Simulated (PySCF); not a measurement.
Order these species by their calculated properties.

Species are written as SMILES; each is one conformer at its optimised geometry, gas phase (atoms past krypton carry core potentials, spin–orbit coupling is left out); the electronic structure was computed with PySCF and density fitting.

The conformers computed, where there is a choice (atom-mapped SMILES and torsion angles):
- `[Se:1]=[CH:2][CH:3]1[CH2:4][CH2:5]1`: Se1–C2–C3–C4 147°
- `[F:1][C:2]([F:3])=[C:4]([F:5])[C:6]([F:7])([F:8])[C:9]([F:10])([F:11])[F:12]`: C2–C4–C6–F7 122°, C4–C6–C9–F10 176°
- `[CH3:1][C:2]#[C:3][CH2:4][SeH:5]`: H–Se5–C4–C3 -59°
- `[CH:1]#[C:2][CH2:3][Se:4][CH3:5]`: C2–C3–Se4–C5 -59°
- `[PH2:1][BH2-:2][PH3+:3]`: H–P1–B2–P3 173°, H–P1–B2–P3 -92°

The conformers of `COC1CCCCC1` and `FC1=CCCCC1` aren't listed.

Question: Rank by dipole moment, lowest first (PBE0/def2-SVPD at PBE0-D3(BJ)/def2-SVP geometries).
A. `[SiH3][Si]([SiH3])(Cl)Cl`
B. `FC(F)=C(F)C(F)(F)C(F)(F)F`
C. `[Se]=CC1CC1`
D. `C([SeH])C#CC`

Answer: B (1.08 D), D (1.63 D), A (1.83 D), C (3.40 D).

Q: By how much do the two ends of that ranking differ?

A: By 2.32 D, between `[Se]=CC1CC1` and `FC(F)=C(F)C(F)(F)C(F)(F)F`.

Question: Rank by electronic spatial extent ⟨r²⟩ about the centre of nuclear charge, highest first (PBE0/def2-SVPD at PBE0-D3(BJ)/def2-SVP geometries).
A. `C([Se]C)C#C`
B. `C1=C[Se]CC1`
C. `CC#CC[SeH]`
D. `[SiH3][Si]([SiH3])(Cl)Cl`
E. `[Se]=CC1CC1`
F. `FC(F)=C(F)C(F)(F)C(F)(F)F`

Answer: F (1757 bohr²), D (1441 bohr²), C (1098 bohr²), E (901 bohr²), A (728 bohr²), B (577 bohr²).

Question: Rank by static isotropic polarisability, lowest first (PBE0/def2-SVPD at PBE0-D3(BJ)/def2-SVP geometries).
A. `[SiH3][Si]([SiH3])(Cl)Cl`
B. `C([SeH])C#CC`
C. `COC1CCCCC1`
D. `FC1=CCCCC1`
E. `C#CC[Se]C`

Answer: D (69.4 au), E (76.4 au), B (80.3 au), C (87.3 au), A (116.6 au).

Q: Give the two extremes of that set as polarisability volumes in Å³.

A: `FC1=CCCCC1`: 10.29 Å³; `[SiH3][Si]([SiH3])(Cl)Cl`: 17.28 Å³.

Question: Rank by smallest rotational constant, highest first (PBE0-D3(BJ)/def2-SVP).
A. `P[BH2-][PH3+]`
B. `C#CC[Se]C`
C. `C(C(F)(F)C(F)(F)F)(=C(F)F)F`
D. `C1=C[Se]CC1`
E. `[O]=[Nb-]([F])([F])([F])[F]`
F. `[SiH3][Si]([SiH3])(Cl)Cl`

Answer: A (2.592 GHz), D (2.139 GHz), E (1.951 GHz), B (1.636 GHz), F (1.084 GHz), C (0.619 GHz).

Q: By how much do the two ends of that ranking differ?

A: By 1.973 GHz, between `P[BH2-][PH3+]` and `FC(F)=C(F)C(F)(F)C(F)(F)F`.

Question: Rank by lowest triplet excitation (Tamm–Dancoff), lowest first (TDA PBE0/def2-SVPD at PBE0-D3(BJ)/def2-SVP geometries).
A. `C1=C[Se]CC1`
B. `[Se]=CC1CC1`
C. `FC1=CCCCC1`
D. `COC1CCCCC1`
E. `[SiH3][Si]([SiH3])(Cl)Cl`

Answer: B (1.73 eV), A (3.48 eV), C (4.28 eV), E (4.93 eV), D (6.74 eV).

Q: Give the two extremes of that set in kJ/mol.

A: `[Se]=CC1CC1`: 167 kJ/mol; `COC1CCCCC1`: 651 kJ/mol.

Question: Rank by HOMO–LUMO gap, highest first (PBE0/def2-SVPD at PBE0-D3(BJ)/def2-SVP geometries).
A. `COC1CCCCC1`
B. `[Se]=CC1CC1`
C. `CC#CC[SeH]`
D. `[SiH3][Si]([SiH3])(Cl)Cl`

Answer: A (7.96 eV), D (6.78 eV), C (6.18 eV), B (3.82 eV).

Wall time of the runs: PBE0-D3(BJ)/def2-SVP geometry optimisation (6 runs, 6 to 12 atoms), 12 s to 7.2 min each; TDDFT PBE0/def2-SVPD (8 runs, 11 to 22 atoms), 26 s to 2.9 min each. They ran on one thread of various AMD EPYC, Arm Neoverse and Intel Xeon processors (where recorded). Each time covers all that its run computed. Some hosts were shared, so the times are rough.
